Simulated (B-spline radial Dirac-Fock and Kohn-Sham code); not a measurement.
## Binding energies of No⁵⁶⁺

System: No⁵⁶⁺ in the configuration 1s2 2s2 2p6 3s2 3p6 3d10 4s2 4p6 4d10; nuclear rms radius 5.8989 fm (A = 259).

The run's input, task.json:

```json
{"items": [{
  "Z": 102,
  "q": 56,
  "cfg": [[1, 0, 2], [2, 0, 2], [2, 1, 6], [3, 0, 2], [3, 1, 6], [3, 2, 10], [4, 0, 2], [4, 1, 6], [4, 2, 10]],
  "A": 259,
  "rrms": 5.8989,
  "do": ["binding"]
}]}
```

Command: `python xray_run.py task.json out`

Method: relaxed Dirac-Fock hole states (ΔSCF) with Breit and QED corrections and a finite nucleus. Computed with a radial B-spline solver. No correlation. Energies are counted from the vacuum level.

All terms are in eV, carry their sign (relaxation lowers the binding energy) and add up to the binding energy; ⟨r⟩ is the mean radius of the orbital in the initial state.

```tsv
subshell	−ε (Koopmans)	relaxation	Breit	QED	binding energy	⟨r⟩ (bohr)
K	153339.6	-80.86	-694.88	-372.20	152191.7	0.012
L1	32413.3	-34.97	-93.37	-66.16	32218.8	0.048
L2	31448.3	-41.57	-153.81	-9.04	31243.9	0.038
L3	24956.6	-33.21	-75.64	-9.48	24838.2	0.050
M1	10662.7	-10.77	-20.66	-15.72	10615.6	0.124
M2	10225.7	-12.18	-33.51	-2.67	10177.3	0.116
M3	8648.1	-9.38	-16.02	-2.79	8619.9	0.136
M4	7987.6	-12.06	-14.42	0.92	7962.1	0.117
M5	7690.8	-11.09	-9.88	0.23	7670.0	0.122
N1	4747.7	-1.95	-6.53	-4.97	4734.2	0.256
N2	4544.4	-2.15	-10.33	-0.81	4531.2	0.251
N3	4038.5	-1.61	-4.76	-0.91	4031.2	0.281
N4	3726.1	-1.87	-4.19	0.26	3720.3	0.269
N5	3630.9	-1.67	-2.78	0.04	3626.5	0.278
```

For the deepest level, K (1s), the Breit terms make up -0.457 % of the binding energy, QED -0.245 % and orbital relaxation -0.053 %.

Going to the tabulated ground configuration of the next ion removes an electron from N5 (4d5/2), computed at 3626.5 eV. NIST lists 3627 ± 5 eV as the ionisation energy of this species (theoretical), +0.48 eV from the computed value, within the stated uncertainty.
